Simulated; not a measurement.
Results of a calculation; reference values are marked as such.
Species: Lv I. Configuration: [Rn] 5f13.5 6d10 7s2 7p4.5 (fractional occupations, a model configuration). Level of theory: scalar-relativistic Kohn-Sham, r2SCAN, spin-unpolarised, spherical densities, finite nucleus; meta-GGA in the generalised Kohn-Sham scheme; Fermi nuclear charge, rms radius 6.12 fm (estimated from 0.836 A^(1/3) + 0.57 fm) (a radial shooting solver on a logarithmic mesh with Libxc functionals).

Unscreened Slater integrals over Kohn-Sham orbitals (hartree).

| integral | value |
|---|---|
| F0(7p,7p) | 0.30789 |
| F2(7p,7p) | 0.16561 |
| F0(7p,7s) | 0.35875 |
| G1(7p,7s) | 0.16986 |
| F0(7p,6d) | 0.37993 |
| F2(7p,6d) | 0.12628 |
| G1(7p,6d) | 0.050008 |
| G3(7p,6d) | 0.041377 |
| F0(7p,6p) | 0.39103 |
| F2(7p,6p) | 0.093578 |
| G0(7p,6p) | 0.013812 |
| G2(7p,6p) | 0.019384 |
| F0(7s,7s) | 0.46499 |
| F0(7s,6d) | 0.52703 |
| G2(7s,6d) | 0.16990 |
| F0(7s,6p) | 0.55913 |
| G1(7s,6p) | 0.070358 |
| F0(6d,6d) | 0.65247 |
| F2(6d,6d) | 0.35095 |
| F4(6d,6d) | 0.23817 |
| F0(6d,6p) | 0.73098 |
| F2(6d,6p) | 0.37122 |
| G1(6d,6p) | 0.42612 |
| G3(6d,6p) | 0.27071 |
| F0(6p,6p) | 0.85920 |
| F2(6p,6p) | 0.47164 |

Derived for the open shells (J is the average intra-shell exchange parameter used in DFT+U). 7p: J = F2/5 = 0.03312 hartree.

The run behind this took 0.17 s (wall time) on one thread (processor not recorded).
